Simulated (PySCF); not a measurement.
The aim was a calculation of H3ClGeO, singlet, geometry from GFN2-xTB with PBE0/6-31G*, IEF-PCM(water) in PySCF.

PySCF was given this input:
```python
from pyscf import gto, scf, dft, solvent

mol = gto.M(
    atom='''
Ge   -0.090364   -0.551481    0.026528
O     1.590439   -0.612286   -0.388669
Cl   -0.645351    1.472405    0.115429
H    -0.740331   -1.272790   -1.113309
H    -0.320963   -1.197911    1.371989
H     2.200405   -0.014493    0.039497
''',
    basis='6-31g*',
    charge=0,
    spin=0,
    verbose=4,
)

mf = dft.RKS(mol)
mf.xc = 'pbe0'
mf = mf.PCM()
mf.with_solvent.method = 'IEF-PCM'
mf.with_solvent.eps = 1.78
mf.kernel()
```

It wrote (shortened):

```
PySCF version 2.14.0

[INPUT] verbose = 4
[INPUT] num. atoms = 6
[INPUT] num. electrons = 60
[INPUT] charge = 0
[INPUT] spin (= nelec alpha-beta = 2S) = 0
[INPUT] symmetry False subgroup None
[INPUT] Mole.unit = angstrom
[INPUT] Symbol           X                Y                Z      unit          X                Y                Z       unit  Magmom
[INPUT]  1 Ge    -0.090364000000  -0.551481000000   0.026528000000 AA   -0.170763211520  -1.042148052901   0.050130654632 Bohr   0.0
[INPUT]  2 O      1.590439000000  -0.612286000000  -0.388669000000 AA    3.005494127827  -1.157052849905  -0.734477963109 Bohr   0.0
[INPUT]  3 Cl    -0.645351000000   1.472405000000   0.115429000000 AA   -1.219536644214   2.782442194440   0.218129196832 Bohr   0.0
[INPUT]  4 H     -0.740331000000  -1.272790000000  -1.113309000000 AA   -1.399022831525  -2.405224514085  -2.103849102013 Bohr   0.0
[INPUT]  5 H     -0.320963000000  -1.197911000000   1.371989000000 AA   -0.606532166119  -2.263723711604   2.592683455916 Bohr   0.0
[INPUT]  6 H      2.200405000000  -0.014493000000   0.039497000000 AA    4.158162813124  -0.027387800723   0.074638512742 Bohr   0.0

nuclear repulsion = 285.24711384766
number of shells = 32
number of NR pGTOs = 185
number of NR cGTOs = 70
basis = 6-31g*
ecp = {}

******** <class 'pyscf.solvent._attach_solvent.PCMRKS'> ********
method = PCMRKS
initial guess = minao
damping factor = 0
level_shift factor = 0
DIIS = <class 'pyscf.scf.diis.CDIIS'>
diis_start_cycle = 1
diis_space = 8
diis_damp = 0
SCF conv_tol = 1e-09
SCF conv_tol_grad = None
SCF max_cycles = 50
direct_scf = True
direct_scf_tol = 1e-13
XC library pyscf.dft.libxc version 7.1.2
    S. Lehtola, C. Steigemann, M. J. T. Oliveira, and M. A. L. Marques,  SoftwareX 7, 1–5 (2018)
XC functionals = pbe0
    C. Adamo and V. Barone,  J. Chem. Phys. 110, 6158 (1999)
    M. Ernzerhof and G. E. Scuseria,  J. Chem. Phys. 110, 5029 (1999)
radial grids:
    Treutler-Ahlrichs [JCP 102, 346 (1995); DOI:10.1063/1.469408] (M4) radial grids

becke partition: Becke, JCP 88, 2547 (1988); DOI:10.1063/1.454033
pruning grids: <function nwchem_prune>
grids dens level: 3
symmetrized grids: False
atomic radii adjust function: <function treutler_atomic_radii_adjust>
small_rho_cutoff = 0
******** <class 'pyscf.solvent.pcm.PCM'> (In testing) ********

WARN: PCM is an experimental feature. It is still in testing.
Features and APIs may be changed in the future.

lebedev_order = 29 (302 grids per sphere)
eps = 1.78
frozen = False
Set gradient conv threshold to 3.16228e-05
Initial guess from minao.
tot grids = 83032
PCM E_diel = -0.000137513421030933
Solvent Energy = -0.000137513421030933
init E= -2613.07025330157
  HOMO = -0.33560924150745  LUMO = -0.0228470584525078  gap/eV = 8.51069
PCM E_diel = -0.00508244404312585
Solvent Energy = -0.00508244404312585
cycle= 1 E= -2613.35659121329  delta_E= -0.286  |g|= 0.813  |ddm|= 2.35
  HOMO = -0.178030580739001  LUMO = 0.00581795724797907  gap/eV = 5.00277
PCM E_diel = -0.00286949892425767
Solvent Energy = -0.00286949892425767
cycle= 2 E= -2613.15831979409  delta_E= 0.198  |g|= 1.31  |ddm|= 1.64
  HOMO = -0.312920677399798  LUMO = 0.013816076240885  gap/eV = 8.89096
PCM E_diel = -0.0025596727842456
Solvent Energy = -0.0025596727842456
cycle= 3 E= -2613.47175713267  delta_E= -0.313  |g|= 0.116  |ddm|= 1.11
  HOMO = -0.314186944264148  LUMO = 0.0137791481382723  gap/eV = 8.92441
PCM E_diel = -0.00262407861062304
Solvent Energy = -0.00262407861062304
cycle= 4 E= -2613.47448223974  delta_E= -0.00273  |g|= 0.0401  |ddm|= 0.149
  HOMO = -0.315884332718301  LUMO = 0.013384910898071  gap/eV = 8.95987
PCM E_diel = -0.00259743561262171
Solvent Energy = -0.00259743561262171
cycle= 5 E= -2613.47475334143  delta_E= -0.000271  |g|= 0.00574  |ddm|= 0.037
  HOMO = -0.31539972841863  LUMO = 0.0141401451294856  gap/eV = 8.96724
PCM E_diel = -0.00258437162964352
Solvent Energy = -0.00258437162964352
cycle= 6 E= -2613.47475921739  delta_E= -5.88e-06  |g|= 0.00148  |ddm|= 0.00685
  HOMO = -0.315520329718769  LUMO = 0.0140919269481099  gap/eV = 8.96921
PCM E_diel = -0.00258752831222397
Solvent Energy = -0.00258752831222397
cycle= 7 E= -2613.47475968058  delta_E= -4.63e-07  |g|= 0.00028  |ddm|= 0.00187
  HOMO = -0.31554325307064  LUMO = 0.0140811980373972  gap/eV = 8.96954
PCM E_diel = -0.00258708728065706
Solvent Energy = -0.00258708728065706
cycle= 8 E= -2613.47475970553  delta_E= -2.5e-08  |g|= 4.95e-05  |ddm|= 0.000471
  HOMO = -0.315539300318296  LUMO = 0.0140858780752424  gap/eV = 8.96956
PCM E_diel = -0.00258713603245279
Solvent Energy = -0.00258713603245279
cycle= 9 E= -2613.47475970626  delta_E= -7.35e-10  |g|= 1.3e-05  |ddm|= 7.6e-05
  HOMO = -0.31553918055181  LUMO = 0.0140837859332437  gap/eV = 8.96950
PCM E_diel = -0.00258707989678876
Solvent Energy = -0.00258707989678876
Extra cycle  E= -2613.47475970628  delta_E= -1.36e-11  |g|= 1.4e-05  |ddm|= 2.88e-05
converged SCF energy = -2613.47475970628
```

Find the mistake and give the fix.

The optical dielectric constant of water was typed for the static one. The run ends without an error, but with the wrong result: -2613.47476 Eh against -2613.47992 Eh for the correct input (3.24 kcal/mol). Mend: 78.3553.
```diff
 mf.with_solvent.method = 'IEF-PCM'
-mf.with_solvent.eps = 1.78
+mf.with_solvent.eps = 78.3553
 mf.kernel()
```
